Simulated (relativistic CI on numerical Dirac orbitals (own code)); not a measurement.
Radial Dirac CI calculation of Rn3+.

Command:

```sh
python run_levels.py task.json out
```

Input:

```
atom Rn  Z=86  charge=3  electrons=83
nucleus A=222  rms_radius_fm=5.6915
hamiltonian dirac-coulomb  breit=on  qed=on  c_scale=1
orbitals kli  potential=per-configuration
slater_scale 1.2
correlation none
mixing on
grid step=0.0125 r_max=64.9
scf mixing=0.4 start=green max_iterations=30 tolerance=1e-05 node_fill=0.05
configurations
  [Xe] 4f14 5d10 6s2 6p3
end
```

Output:

```
SCF 1: [Xe] 4f14 5d10 6s2 6p3
 iter      energy (Ha)   residual   last orbital (Ha)
    1    -23542.479842   3.58e+00     -2.38613
    2    -23594.385577   1.08e+00     -1.61042
    3    -23599.296466   2.81e-01     -1.37995
    4    -23599.579543   1.48e-01     -1.40600
    5    -23599.618417   1.08e-02     -1.38273
    6    -23599.617413   6.62e-03     -1.38117
    7    -23599.618438   3.38e-04     -1.38211
    8    -23599.618567   4.70e-04     -1.38232
    9    -23599.618501   4.57e-06     -1.38224
orbital energies (Ha): 5s -8.6384  5p1/2 -6.8388  5p3/2 -5.6518  5d3/2 -3.0687  5d5/2 -2.9077  6s -2.0143  6p1/2 -1.5540  6p3/2 -1.3822
configuration averages (Ha): Dirac-Coulomb, Breit, QED
  6p3                         -23599.618501   29.371371   20.394662
levels: no., configuration, term, J, E (cm-1), weight
   1 6p3                    4S*  3/2              0.0  0.54
   2 6p3                    2D*  3/2          30191.5  0.57
   3 6p3                    2D*  5/2          40113.1  1.00
   4 6p3                    2P*  1/2          54050.3  1.00
   5 6p3                    2P*  3/2          84087.9  0.63
lowest total energy -23550.036066 Ha
end: converged
```

Against the reference input this run has: iteration limit 30, SCF tolerance 1e-05, Slater scale 1.2. The reference run ends at -23550.031403 Ha with Breit and QED terms.

With so few configurations and no correlation, terms lie too far apart (by 10 to 50 % or more near neutrality), their order can be wrong, and levels of other configurations are missing.
